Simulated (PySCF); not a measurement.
## Continuum solvent and chemical shifts

Molfile (atoms numbered from 1):
```
C8H18N2
     RDKit          3D

 28 27  0  0  0  0  0  0  0  0999 V2000
   -0.1860    1.3259   -2.8185 C   0  0  0  0  0  0  0  0  0  0  0  0
   -0.9451    0.5655   -2.1215 N   0  0  0  0  0  0  0  0  0  0  0  0
   -0.5336   -0.1023   -1.0559 N   0  0  0  0  0  0  0  0  0  0  0  0
    0.7637    0.1608   -0.4776 C   0  0  0  0  0  0  0  0  0  0  0  0
    1.8950   -0.6689   -1.0787 C   0  0  0  0  0  0  0  0  0  0  0  0
    3.2537   -0.2885   -0.5157 C   0  0  0  0  0  0  0  0  0  0  0  0
   -1.5867   -0.7478   -0.2469 C   0  0  0  0  0  0  0  0  0  0  0  0
   -1.0248   -2.0215    0.3888 C   0  0  0  0  0  0  0  0  0  0  0  0
   -2.0764    0.2208    0.8359 C   0  0  0  0  0  0  0  0  0  0  0  0
   -2.7534   -1.1367   -1.1515 C   0  0  0  0  0  0  0  0  0  0  0  0
   -0.6411    1.8227   -3.6797 H   0  0  0  0  0  0  0  0  0  0  0  0
    0.8816    1.5063   -2.6270 H   0  0  0  0  0  0  0  0  0  0  0  0
    0.7154   -0.0167    0.6071 H   0  0  0  0  0  0  0  0  0  0  0  0
    0.9881    1.2395   -0.5913 H   0  0  0  0  0  0  0  0  0  0  0  0
    1.6859   -1.7344   -0.8897 H   0  0  0  0  0  0  0  0  0  0  0  0
    1.8890   -0.5509   -2.1744 H   0  0  0  0  0  0  0  0  0  0  0  0
    4.0574   -0.9036   -0.9468 H   0  0  0  0  0  0  0  0  0  0  0  0
    3.4948    0.7663   -0.7258 H   0  0  0  0  0  0  0  0  0  0  0  0
    3.2863   -0.4198    0.5784 H   0  0  0  0  0  0  0  0  0  0  0  0
   -1.8096   -2.5206    0.9761 H   0  0  0  0  0  0  0  0  0  0  0  0
   -0.6789   -2.7208   -0.3872 H   0  0  0  0  0  0  0  0  0  0  0  0
   -0.1862   -1.8207    1.0714 H   0  0  0  0  0  0  0  0  0  0  0  0
   -1.2661    0.4980    1.5284 H   0  0  0  0  0  0  0  0  0  0  0  0
   -2.4606    1.1408    0.3701 H   0  0  0  0  0  0  0  0  0  0  0  0
   -2.8849   -0.2292    1.4322 H   0  0  0  0  0  0  0  0  0  0  0  0
   -3.2365   -0.2548   -1.5879 H   0  0  0  0  0  0  0  0  0  0  0  0
   -2.4067   -1.7721   -1.9793 H   0  0  0  0  0  0  0  0  0  0  0  0
   -3.4944   -1.6980   -0.5627 H   0  0  0  0  0  0  0  0  0  0  0  0
  1  2  2  0
  2  3  1  0
  3  4  1  0
  4  5  1  0
  5  6  1  0
  3  7  1  0
  7  8  1  0
  7  9  1  0
  7 10  1  0
  1 11  1  0
  1 12  1  0
  4 13  1  0
  4 14  1  0
  5 15  1  0
  5 16  1  0
  6 17  1  0
  6 18  1  0
  6 19  1  0
  8 20  1  0
  8 21  1  0
  8 22  1  0
  9 23  1  0
  9 24  1  0
  9 25  1  0
 10 26  1  0
 10 27  1  0
 10 28  1  0
M  END
```

GIAO PBE0/pcSseg-1 in PySCF 2.14.0 with density-fitted response routines on one PBE0-D3(BJ)/def2-SVP conformer, non-relativistic, equivalent nuclei averaged. Solvents enter as an IEF-PCM continuum (cyclohexane with ε = 2.0, dimethylsulfoxide with ε = 46.8) around the gas-phase geometry. Shifts are referred to TMS computed in the same medium.

Gas phase, δ in ppm: C1 109.7, C7 58.6, C4 45.9, C8/C9/C10 29.1, C5 21.5, C6 12.0, H12 5.80, H11 5.63, H13/H14 2.74, H15/H16 1.28, H20/H21/H22/H23/H24/H25/H26/H27/H28 1.18, H17/H18/H19 0.87. Dipole moment 1.86 D.

Q: How does each δ change in the continuum?

A: 
```tsv
atoms	environment	Δδ, cyclohexane	Δδ, dimethylsulfoxide
C1	C=N carbon	+0.6	+2.2
C7	fully substituted sp3 carbon bonded to N	+0.5	+1.3
C4	sp3 CH2 bonded to N	+0.4	+0.9
C8/C9/C10	methyl carbon	+0.1	+0.4
C5	sp3 CH2	+0.2	+0.5
C6	methyl carbon	+0.1	+0.3
H12	hydrogen on a C=N carbon	+0.04	+0.16
H11	hydrogen on a C=N carbon	+0.01	+0.03
H13/H14	hydrogen on an sp3 CH2 bonded to N	+0.05	+0.16
H15/H16	hydrogen on an sp3 CH2	0.00	-0.02
H20/H21/H22/H23/H24/H25/H26/H27/H28	hydrogen on a methyl carbon	+0.01	+0.01
H17/H18/H19	hydrogen on a methyl carbon	+0.01	+0.04
```

Changes are relative to the gas phase. The dipole moment becomes 2.15 D in cyclohexane, 2.77 D in dimethylsulfoxide.

Q: Which of the listed nuclei move most (in ppm), and what does the model miss? (N and O are left out, as their reference compounds move with the solvent too.)

A: C1 (C=N carbon, +2.2 ppm) in dimethylsulfoxide. A continuum only polarises the solute; specific hydrogen bonds, the anisotropy of aromatic solvents and changes of geometry or conformer are outside it.

Cost: 3 timed runs behind this (PBE0/pcSseg-1 NMR shielding; inputs of 28 atoms) needed 57 s of wall time each, on one thread of AMD EPYC 9R45. The hosts were shared, so the times are rough.
